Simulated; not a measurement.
A set of 12 reactions (ligand exchange), with CCSD(T)/CBS values in kJ/mol:

```csv
reaction,ΔE
`N[SiH2]CCl` + H–F → `N[SiH2]F` + `CCl`,-156.3
`C[SiH2]N` + `CBS` → `CBS[SiH2]C` + NH₃,-13.4
`C#CSS[SiH2]C` + `NB(O)F` → `C[SiH2]OB(N)F` + `C#CSS`,-40.8
`[F][Ga]([F])[SiH3]` + `SC1CO1` → `[SiH3]SC1CO1` + `[F][GaH][F]`,-27.4
`B/N=C(/F)S` + `OC[SiH2]Br` → `BOC[SiH2]Br` + `N=C(F)S`,-37.0
`O=C=N[SiH2]Cl` + `O[SiH2]F` → `F[SiH2]O[SiH2]Cl` + `N=C=O`,-24.4
`B[SiH2][CH2][AlH][CH3]` + `BO` → `B[O][AlH][CH3]` + `B[SiH2]C`,-130.6
`[GeH3][S][GeH3]` + `CN[SiH2]F` → `C[N]([GeH3])[SiH2]F` + `[SH][GeH3]`,42.3
`C[SiH](N)[GeH2][NH2]` + `N#CN` → `C[SiH](N)NC#N` + `[NH2][GeH3]`,-69.2
`[CH3][GaH][NH2]` + H–F → `[CH3][GaH][F]` + NH₃,-45.8
`C#CSS[SiH2]C` + `C=CS` → `C=CS[SiH2]C` + `C#CSS`,4.5
`[CH3][AlH][CH2][GaH2]` + `NBO` → `[CH3][AlH][O]BN` + `[CH3][GaH2]`,-119.5
```

Isolated molecules relaxed with PBE0-D4/def2-TZVP; ΔE leaves out vibrations. CCSD(T)/CBS adds triple-zeta CCSD(T) − MP2 to the extrapolated MP2 energy (def2 sets, frozen cores). This one scheme is used for every species. Functionals use def2-TZVPP. B3LYP here is the variant with VWN-RPA as its local correlation; programs differ in this. For Br, Ga, Ge outer-core shells are correlated without core-valence functions, which leaves a few kJ/mol of doubt a bond. Scalar relativity is left out up to krypton. Each species was taken in one conformer, which may not be the lowest.

(1) Give the mean, mean absolute and largest difference (level minus CCSD(T)/CBS, kJ/mol) for: PBE-D4, r2SCAN-D4, PBE0-D4, B3LYP-D4, ωB97X-V, ωB97M-V, B2PLYP, PBE0, B3LYP, HF/def2-TZVPP, MP2/def2-TZVPP, CCSD(T)/def2-TZVPP, HF/def2-QZVPP, MP2/CBS(def2). (Estimate.)

The largest T1 diagnostic in the set is 0.018, for `N=C=O` (customary mark 0.02).

CCSD(T)/CBS is a level of theory with its own doubt, and the functionals carry their triple-zeta basis error, so these figures describe this set and don't rank the functionals.

Results:

(1) Computed: 
| level | mean | mean absolute | largest |
| --- | --- | --- | --- |
| PBE-D4 | 6.7 | 9.2 | 17.0 |
| r2SCAN-D4 | -0.2 | 3.4 | -14.0 |
| PBE0-D4 | 4.5 | 6.4 | 12.4 |
| B3LYP-D4 | -1.3 | 4.8 | -13.3 |
| ωB97X-V | -2.0 | 3.2 | -14.1 |
| ωB97M-V | -1.2 | 3.1 | -12.0 |
| B2PLYP | -3.5 | 6.5 | -13.6 |
| PBE0 | 3.5 | 5.7 | 14.0 |
| B3LYP | -3.2 | 9.9 | -19.7 |
| HF/def2-TZVPP | -12.9 | 16.6 | -37.6 |
| MP2/def2-TZVPP | -1.3 | 2.6 | -10.2 |
| CCSD(T)/def2-TZVPP | -1.3 | 1.8 | -4.7 |
| HF/def2-QZVPP | -14.0 | 17.6 | -38.9 |
| MP2/CBS(def2) | 0.0 | 3.2 | -9.8 |

Wall times of runs on species here (2 to 15 atoms): PBE-D4/def2-TZVPP single point (44 runs), 0.2 to 7 s each on 2 to 4 threads, plus one NVIDIA H100 GPU for 4 of the runs; wB97X-V/def2-TZVPP single point (44 runs), 0.4 to 17 s each on 2 to 4 threads, plus one NVIDIA H100 GPU for 4 of the runs; MP2/def2-QZVPP single point (34 runs), 5.5 to 58 s each on 2 to 4 threads, plus one NVIDIA H100 GPU for 5 of the runs; PBE0-D4/def2-TZVP vibrational analysis (36 runs), 1.2 s to 4.5 min each on 2 to 4 threads, plus one NVIDIA H100 GPU for 2 of the runs. They ran on various AMD EPYC, Arm Neoverse and Intel Xeon processors (where recorded). Some hosts and some GPUs were shared, and the program was a development build.
